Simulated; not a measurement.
Species: Pb3+. Configuration: [Kr] 4d10 4f14 5s2 5p5.75 5d10 6s1 6d0.25 (fractional occupations, a model configuration).

Calculated with a radial shooting solver on a logarithmic mesh with Libxc functionals: Dirac Kohn-Sham, LDA (Slater exchange, Perdew-Zunger correlation), spin-unpolarised, spherical densities, point nucleus; open shells are shared between the two j in proportion to 2j + 1.

Energy parts (Ry):
part                        energy
total                  -41828.7501
kinetic                 48695.0327
electron-nucleus      -105725.8613
Hartree                 15957.7836
exchange-correlation     -755.7050

Orbitals (lengths in bohr, moments of r in powers of bohr; <r^-3> diverges for s and p1/2):
orbital,occ.,eigenvalue (Ry),<1/r>,<r>,<r^-3>,<r^2>,small-component weight
1s1/2,2,-6463.851,101.4,0.01606,-,0.0003575,9.78e-02
2s1/2,2,-1157.156,25.06,0.06693,-,0.005367,2.26e-02
2p1/2,2,-1111.559,25.00,0.05489,-,0.003777,2.27e-02
2p3/2,4,-950.7664,19.96,0.06381,23370,0.004959,1.99e-02
3s1/2,2,-279.5023,9.185,0.1741,-,0.03480,7.58e-03
3p1/2,2,-258.9012,9.096,0.1645,-,0.03161,7.54e-03
3p3/2,4,-223.0325,7.776,0.1808,5516,0.03796,6.74e-03
3d3/2,4,-189.0926,7.679,0.1570,968.9,0.02894,6.63e-03
3d5/2,6,-181.4553,7.385,0.1619,790.9,0.03065,6.42e-03
4s1/2,2,-65.03741,3.904,0.3843,-,0.1669,2.62e-03
4p1/2,2,-56.12720,3.794,0.3854,-,0.1692,2.52e-03
4p3/2,4,-47.32733,3.334,0.4202,1358,0.2007,2.21e-03
4d3/2,4,-32.79501,3.139,0.4247,216.5,0.2085,2.01e-03
4d5/2,6,-31.15262,3.036,0.4359,172.5,0.2193,1.93e-03
4f5/2,6,-12.31666,2.697,0.4506,37.93,0.2432,1.57e-03
4f7/2,8,-11.94627,2.657,0.4569,35.93,0.2500,1.54e-03
5s1/2,2,-12.90208,1.627,0.8520,-,0.8137,7.11e-04
5p1/2,1.91667,-9.84386,1.505,0.9092,-,0.9322,6.24e-04
5p3/2,3.83333,-8.17220,1.336,1.000,254.2,1.128,5.26e-04
5d3/2,4,-3.92935,1.056,1.243,27.23,1.781,3.41e-04
5d5/2,6,-3.72807,1.018,1.285,21.15,1.903,3.20e-04
6s1/2,1,-2.88416,0.6233,2.068,-,4.775,1.32e-04
6d3/2,0.1,-1.15121,0.3471,3.642,2.980,14.88,4.77e-05
6d5/2,0.15,-1.12874,0.3404,3.718,2.423,15.50,4.65e-05

The highest occupied level is 6d5/2 at -15.357 eV. The density falls to 0.001 e/bohr^3 at r = 3.61 bohr.

Cost: the calculation behind this took 0.19 s (wall time) on one thread (processor not recorded).
